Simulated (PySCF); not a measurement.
Match each property card to its molecule.

Structures:
1. `C=CCC`
2. `CN[Si@@H](F)[C@H](C)[SiH3]`
3. `[C-]#[N+]C1=CC=CC=C1`
4. `NC(=S)CC1CC1`
5. `Cn1ncc([SiH3])n1`

Card P (geometry GFN2-xTB):
- Rotational constants A, B, C: 5.936, 1.102, 0.969 GHz
- Static isotropic polarisability (PBE0/def2-SVPD): 90.2 au
- Strongest line among the 6 lowest singlet transitions (TDDFT PBE0/def2-SVPD): S2 at 5.14 eV (241 nm, f = 0.177)
- Dipole moment (PBE0/def2-SVPD): 4.90 D
- HOMO energy (PBE0/def2-SVPD): -6.01 eV
- Lowest singlet excitation (TDDFT PBE0/def2-SVPD): 3.41 eV (364 nm, f = 0.000)
- Point group: C1

Card Q (geometry GFN2-xTB):
* Rotational constants A, B, C: 22.392, 4.254, 4.156 GHz
* Static isotropic polarisability (CAM-B3LYP/def2-SVPD): 50.8 au
* Point group: C1
* 13C chemical shifts (computed TMS as zero) by class (GIAO PBE0/pcSseg-1): 150.2 (1 C), 120.2 (1 C), 34.1 (1 C), 17.4 (1 C) ppm
* Core binding energies (ΔSCF SCAN, pcX-2 on the ionised atom, pcseg-1 elsewhere, spin-free X2C): C1s 290.0, C1s 290.4, C1s 290.5, C1s 290.7 eV
* Lowest singlet excitation (TDDFT CAM-B3LYP/def2-SVPD): 7.36 eV (169 nm, f = 0.071)
* Lowest triplet excitation (Tamm–Dancoff) (TDA CAM-B3LYP/def2-SVPD): 4.51 eV

Card R (geometry GFN2-xTB):
- Rotational constants A, B, C: 2.275, 1.065, 1.020 GHz
- Static isotropic polarisability (CAM-B3LYP/def2-SVPD): 95.6 au
- Isotropic shieldings of nuclei other than C and H, by class (GIAO PBE0/pcSseg-1): 235 (1 N), 355 (1 F), 354 (1 Si), 417 (1 Si) ppm
- Point group: C1
- Lowest singlet excitation (TDDFT CAM-B3LYP/def2-SVPD): 6.33 eV (196 nm, f = 0.003)
- Strongest line among the 8 lowest singlet transitions (TDDFT CAM-B3LYP/def2-SVPD): S8 at 8.18 eV (152 nm, f = 0.086)

Card S (geometry GFN2-xTB):
- Rotational constants A, B, C: 5.731, 1.668, 1.292 GHz
- Static isotropic polarisability (CAM-B3LYP/def2-SVPD): 84.6 au
- Strongest line among the 8 lowest singlet transitions (TDDFT CAM-B3LYP/def2-SVPD): S4 at 6.93 eV (179 nm, f = 0.642)
- Dipole moment (CAM-B3LYP/def2-SVPD): 4.03 D
- Lowest singlet excitation (TDDFT CAM-B3LYP/def2-SVPD): 5.33 eV (233 nm, f = 0.000)

Card T (geometry GFN2-xTB):
* Rotational constants A, B, C: 6.473, 1.337, 1.131 GHz
* Static isotropic polarisability (PBE0/def2-SVPD): 82.5 au
* HOMO energy (PBE0/def2-SVPD): -7.63 eV
* 13C chemical shifts (computed TMS as zero) by class (GIAO PBE0/pcSseg-1): 146.5 (1 C), 140.1 (1 C), 41.3 (1 C) ppm
* Isotropic shieldings of nuclei other than C and H, by class (GIAO PBE0/pcSseg-1): -113 (1 N), -98 (1 N), -11 (1 N), 434 (1 Si) ppm
* Dipole moment (PBE0/def2-SVPD): 0.91 D

Each SMILES stands for a single optimised conformer of the isolated species, non-relativistic unless stated. Electronic properties by PySCF. NMR classes are plain means over equivalent atoms (diastereotopic ones count apart unless rotation or inversion swaps them), as if these changed places fast.

Question: Which card belongs to which structure?

Answer: P = 4, Q = 1, R = 2, S = 3, T = 5. What ties each card to its structure:
- 1 (card Q), C4H8, monoisotopic mass 56.1 u, 4 heavy atoms: 4 C in 4 classes; core lines of C; the least shielded carbon (150.2 ppm) is an alkene CH carbon; an asymmetric top with C = 4.156 GHz, the highest such constant on the cards; polarisability 50.8 au for 32 electrons.
- 2 (card R), C3H12FNSi2, monoisotopic mass 137.0 u, 7 heavy atoms: an asymmetric top with C = 1.020 GHz; polarisability 95.6 au for 74 electrons.
- 3 (card S), C7H5N, monoisotopic mass 103.0 u, 8 heavy atoms: an asymmetric top with C = 1.292 GHz; polarisability 84.6 au for 54 electrons; dipole 4.03 D.
- 4 (card P), C5H9NS, monoisotopic mass 115.0 u, 7 heavy atoms: an asymmetric top with C = 0.969 GHz, the lowest such constant on the cards; polarisability 90.2 au for 62 electrons; dipole 4.90 D.
- 5 (card T), C3H7N3Si, monoisotopic mass 113.0 u, 7 heavy atoms: 3 C in 3 classes; the least shielded carbon (146.5 ppm) is an aromatic CH next to a ring nitrogen; an asymmetric top with C = 1.131 GHz; polarisability 82.5 au for 60 electrons; dipole 0.91 D.

Run times: 9 timed runs behind this (inputs of 12 to 19 atoms) needed 5.3 to 83 s of wall time each (median 27 s), on one thread of Arm Neoverse V1 or Arm Neoverse V2 (where recorded). Of these: PBE0/pcSseg-1 NMR shielding (3 runs, 12 to 19 atoms), 5.3 to 32 s each; TDDFT PBE0/def2-SVPD (2 runs, 14 to 16 atoms), 25 to 30 s each; TDDFT CAM-B3LYP/def2-SVPD (3 runs, 12 to 19 atoms), 13 to 83 s each. Each time covers all that its run computed. Some hosts were shared with other jobs.
